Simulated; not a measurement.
Consider the cleavage of the Si–B bond: `FB([SiH3])C[SiH3]` + `[OH][Mg][Cl]` → `[SiH3][O][Mg][Cl]` + `FBC[SiH3]`.

Calculated with an electronic-structure code (gas phase, PBE0-D4/def2-TZVP geometries, no zero-point term in ΔE). CBS: MP2 limit from def2 TZ/QZ plus the TZ coupled-cluster correction, frozen cores. For Mg outer-core shells are correlated without core-valence functions, which leaves a few kJ/mol of doubt a bond. One conformer a species, not always the lowest.

| species | SCS-MP2/def2-TZVPP energy (Eh) |
| --- | --- |
| `FB([SiH3])C[SiH3]` | -745.44645 |
| `[OH][Mg][Cl]` | -735.34261 |
| `[SiH3][O][Mg][Cl]` | -1025.62890 |
| `FBC[SiH3]` | -455.21980 |

Problem. Work out ΔE.

Solution. ΔE = (-1025.62890) + (-455.21980) − (-745.44645) − (-735.34261) = -0.05964 Eh = -156.6 kJ/mol. CCSD(T)/CBS gives -145.7 kJ/mol.

Largest T1 diagnostic among the species: 0.013.

In def2-TZVPP, CCSD(T) changes the Hartree–Fock value by +28.8 kJ/mol (the triples alone add +3.7 kJ/mol) and MP2 changes it by +22.1 kJ/mol. From BLYP to BHLYP (50 % exact exchange), in def2-TZVPP and without D4, ΔE moves by −17.4 kJ/mol.

Wall-clock times of runs on species here (4 to 13 atoms): PBE0-D4/def2-TZVPP single point (4 runs), 0.65 to 5.5 s each; PBE0-D4/def2-TZVP vibrational analysis (4 runs), 8.5 s to 3.5 min each. They ran on 2 to 4 threads of Arm Neoverse V1 (where recorded). Some hosts were shared, and the program was a development build.
